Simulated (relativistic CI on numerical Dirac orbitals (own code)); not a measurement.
# Line list: Electric-dipole lines, Fl68+

These numbers are calculated, not measured: Dirac-Coulomb-Breit CI, separate exchange-only KLI orbitals for each configuration, a model potential for QED, unscaled Slater integrals (own radial code, finite nucleus).

Configurations in the expansion (outside the closed core [Ar] 3d10): 4s2.4p6.4d10, 4s2.4p6.4d9.4f, 4s2.4p5.4d10.4f, 4s.4p6.4d10.4f, 4s2.4p6.4d9.5s, 4s2.4p6.4d9.5p, 4s2.4p6.4d9.5d, 4s2.4p5.4d10.5s, 4p6.4d10.4f2, 4p6.4d9.4f3, 4p5.4d10.4f3, 4p6.4d9.4f2.5s, 4p6.4d9.4f2.5p, 4p6.4d9.4f2.5d. Double excitations out of closed p, d and f shells are left out; levels of such configurations are missing from the list, as are those of other unlisted configurations, and high levels can miss mixing partners. These lack a partner that the ground configuration has and come out too high: 4s2.4p5.4d10.5s.

```csv
λ vac (Å),Lower,Upper,A (s⁻¹),gf,Branching (%)
6.9037,4s2.4p6.4d10 1S_0 [1],4s2.4p6.4d9.5p 1P°_1 [38],6.26e+13,1.34e+00,98.5
7.9424,4s2.4p6.4d10 1S_0 [1],4s2.4p6.4d9.5p 3D°_1 [37],2.60e+13,7.37e-01,99.7
9.1973,4s2.4p6.4d9.4f 3P°_2 [17],4s2.4p5.4d10.4f 3D_3 [46],2.72e+13,2.42e+00,35.8
9.2163,4s2.4p6.4d9.4f 3H°_5 [19],4s2.4p5.4d10.4f 3G_4 [47],4.70e+13,5.39e+00,61.5
9.2244,4s2.4p6.4d9.4f 3H°_4 [14],4s2.4p5.4d10.4f 3G_3 [44],4.94e+13,4.41e+00,64.8
9.2693,4s2.4p6.4d9.4f 3G°_4 [21],4s2.4p5.4d10.4f 3G_4 [47],2.17e+13,2.52e+00,28.5
9.2768,4s2.4p6.4d9.4f 3F°_3 [20],4s2.4p5.4d10.4f 3D_3 [46],2.80e+13,2.53e+00,36.8
10.178,4s2.4p5.4d10.4f 3G_4 [23],4s.4p6.4d10.4f 3F°_3 [66],3.75e+13,4.07e+00,63.5
10.179,4s2.4p5.4d10.4f 3G_5 [26],4s.4p6.4d10.4f 3F°_4 [68],3.59e+13,5.01e+00,61.0
20.165,4s2.4p6.4d10 1S_0 [1],4s2.4p6.4d9.4f 1P°_1 [18],1.49e+13,2.73e+00,100.0
21.328,4s2.4p6.4d9.5p 3F°_2 [36],4s2.4p6.4d9.5d 3G_3 [62],9.43e+12,4.50e+00,61.7
21.366,4s2.4p6.4d9.5p 3F°_3 [33],4s2.4p6.4d9.5d 3G_4 [53],9.36e+12,5.77e+00,59.3
22.987,4s2.4p6.4d9.4f 3H°_5 [4],4s2.4p5.4d10.4f 3G_4 [23],4.54e+12,3.24e+00,79.6
23.000,4s2.4p6.4d9.4f 3H°_6 [8],4s2.4p5.4d10.4f 3G_5 [26],4.39e+12,3.83e+00,77.4
23.030,4s2.4p6.4d9.4f 3G°_5 [11],4s2.4p5.4d10.4f 3F_4 [28],3.28e+12,2.34e+00,56.6
23.072,4s2.4p6.4d9.4f 3G°_4 [7],4s2.4p5.4d10.4f 3F_3 [25],3.58e+12,2.00e+00,62.3
23.567,4s2.4p6.4d9.5s 3D_2 [35],4s2.4p6.4d9.5p 3F°_3 [50],6.91e+12,4.03e+00,99.8
23.569,4s2.4p6.4d9.5s 3D_3 [30],4s2.4p6.4d9.5p 3F°_4 [40],6.93e+12,5.19e+00,99.9
25.714,4s2.4p6.4d10 1S_0 [1],4s2.4p6.4d9.4f 3D°_1 [13],2.39e+12,7.11e-01,100.0
50.961,4s2.4p6.4d9.5p 3F°_4 [40],4s2.4p6.4d9.5d 3G_5 [57],1.05e+12,4.48e+00,17.1
```

Terms are leading LS components. Brackets give the number of a level in order of energy, since labels repeat. The list gives strong lines, with weight on those to low levels, without lines whose two gauges differ by over a factor of 2.5, among the lowest 200 of 2548 levels, so that lines to higher ones, which can be the strongest, are missing. Levels whose partners in the same complex of configurations lie outside the list can be far off, and so can their lines. Rates are taken at the computed energies, electric ones in the length gauge.

At this charge energies of transitions that change n are usually good to better than 1 %, and those within a shell (Δn = 0) to a few per cent.

LS names give the leading component of a level, which can be under half, so a name can repeat, a term be missing and a line seem to break the LS rules.

Cost: the run behind this took 3.2 s (wall time) on one thread of Arm Neoverse N1. The host was shared with other jobs.
